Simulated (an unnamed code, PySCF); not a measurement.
Reaction (SMILES): CN(C)[SiH3] → CN(C)[SiH2] + H atom (the H-Si bond at the site shown breaks; other sites are not compared here)
Each molecule is optimised on its own at B3LYP-D3(BJ)/def2-TZVP (unnamed code), one conformer each, not searched for the lowest. Frequencies are from the unnamed code or PySCF.

Quantity: bond dissociation energy (enthalpy at 298 K, with B3LYP-D3(BJ) rigid-rotor harmonic-oscillator terms), in kcal/mol. Valence correlation only, unless marked. UHF or UKS for open shells. No spin-orbit coupling. No relativistic terms. Basis-set limits of correlation are two-point, X^-3; Hartree-Fock from the larger set. [CCSD(T)-MP2]/basis is that difference in the basis named.

```json
[
 {"level": "BLYP-D3(BJ)/def2-TZVPD", "program": "unnamed code + dftd3", "bond dissociation energy (kcal/mol)": "83.5"},
 {"level": "r2SCAN-D4/def2-TZVPD", "program": "unnamed code + dftd4", "bond dissociation energy (kcal/mol)": "(withheld)"},
 {"level": "PBE0/STO-3G", "program": "unnamed code", "bond dissociation energy (kcal/mol)": "112.6"},
 {"level": "PBE0/6-31G*", "program": "unnamed code", "bond dissociation energy (kcal/mol)": "83.5"},
 {"level": "PBE0-D3(BJ)/def2-TZVP", "program": "unnamed code + dftd3", "bond dissociation energy (kcal/mol)": "83.9"},
 {"level": "BHLYP-D3(BJ)/def2-TZVPD", "program": "unnamed code + dftd3", "bond dissociation energy (kcal/mol)": "(withheld)"},
 {"level": "B2GP-PLYP-D3(BJ)/def2-TZVPD", "program": "unnamed code + dftd3", "bond dissociation energy (kcal/mol)": "86.9"},
 {"level": "B2GP-PLYP-D4/def2-TZVPD", "program": "unnamed code + dftd4", "bond dissociation energy (kcal/mol)": "86.9"},
 {"level": "B2GP-PLYP/def2-TZVPD", "program": "unnamed code", "bond dissociation energy (kcal/mol)": "86.8"},
 {"level": "SCS-MP2/6-31G", "program": "unnamed code", "bond dissociation energy (kcal/mol)": "69.9"},
 {"level": "SCS-MP2/cc-pV(T+d)Z", "program": "unnamed code", "bond dissociation energy (kcal/mol)": "89.6"},
 {"level": "CCSD/aug-cc-pV(D+d)Z", "program": "unnamed code", "bond dissociation energy (kcal/mol)": "85.4"},
 {"level": "RI-MP2/CBS(cc-pV(T+d)Z,cc-pV(Q+d)Z)+[CCSD(T)-MP2]/cc-pV(T+d)Z", "program": "unnamed code", "bond dissociation energy (kcal/mol)": "(withheld)"}
]
```

Question: Fill in the missing entries.

Answer: 
- r2SCAN-D4/def2-TZVPD, bond dissociation energy (kcal/mol): 83.6
- BHLYP-D3(BJ)/def2-TZVPD, bond dissociation energy (kcal/mol): 88.2
- RI-MP2/CBS(cc-pV(T+d)Z,cc-pV(Q+d)Z)+[CCSD(T)-MP2]/cc-pV(T+d)Z, bond dissociation energy (kcal/mol): 90.0
